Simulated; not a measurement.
Values are calculated unless marked as measured or tabulated.
Ta I, configuration [Xe] 4f14 5d3 6s2.

Level of theory: Dirac Kohn-Sham, BLYP, spin-unpolarised, spherical densities, point nucleus; open shells are shared between the two j in proportion to 2j + 1; speed of light set to 685.18 atomic units (5 times the physical value, a model run) (a radial shooting solver on a logarithmic mesh with Libxc functionals).

Energy parts (Ry):
total: -29665.5816
kinetic: 29773.4744
electron-nucleus: -70747.6364
Hartree: 11910.9965
exchange-correlation: -602.4160

Orbitals (lengths in bohr, moments of r in powers of bohr):
| orbital | occ. | eigenvalue (Ry) | <r^4> | small-component weight |
|---|---|---|---|---|
| 1s1/2 | 2 | -4568.059 | 8.263e-07 | 2.80e-03 |
| 2s1/2 | 2 | -749.6446 | 0.0001348 | 6.16e-04 |
| 2p1/2 | 2 | -718.0637 | 0.00008481 | 6.19e-04 |
| 2p3/2 | 4 | -714.9532 | 0.00008589 | 6.17e-04 |
| 3s1/2 | 2 | -170.2703 | 0.004742 | 2.03e-04 |
| 3p1/2 | 2 | -155.6991 | 0.004240 | 2.01e-04 |
| 3p3/2 | 4 | -155.0383 | 0.004280 | 2.00e-04 |
| 3d3/2 | 4 | -127.9561 | 0.002925 | 1.96e-04 |
| 3d5/2 | 6 | -127.7832 | 0.002934 | 1.96e-04 |
| 4s1/2 | 2 | -33.67841 | 0.1128 | 6.50e-05 |
| 4p1/2 | 2 | -27.63343 | 0.1253 | 6.16e-05 |
| 4p3/2 | 4 | -27.48422 | 0.1265 | 6.13e-05 |
| 4d3/2 | 4 | -16.52984 | 0.1649 | 5.39e-05 |
| 4d5/2 | 6 | -16.49658 | 0.1654 | 5.38e-05 |
| 5s1/2 | 2 | -4.45100 | 3.899 | 1.36e-05 |
| 5p1/2 | 2 | -2.74500 | 6.440 | 1.09e-05 |
| 5p3/2 | 4 | -2.72455 | 6.520 | 1.09e-05 |
| 4f5/2 | 6 | -2.34123 | 0.5627 | 3.79e-05 |
| 4f7/2 | 8 | -2.33496 | 0.5645 | 3.78e-05 |
| 5d3/2 | 1.2 | -0.33688 | 67.85 | 4.49e-06 |
| 5d5/2 | 1.8 | -0.33501 | 68.41 | 4.48e-06 |
| 6s1/2 | 2 | -0.33017 | 370.1 | 1.45e-06 |

The highest occupied level is 6s1/2 at -4.492 eV. The density falls to 0.001 e/bohr^3 at r = 5.02 bohr.

The calculation behind this took 0.18 s (wall time) on one thread (processor not recorded).
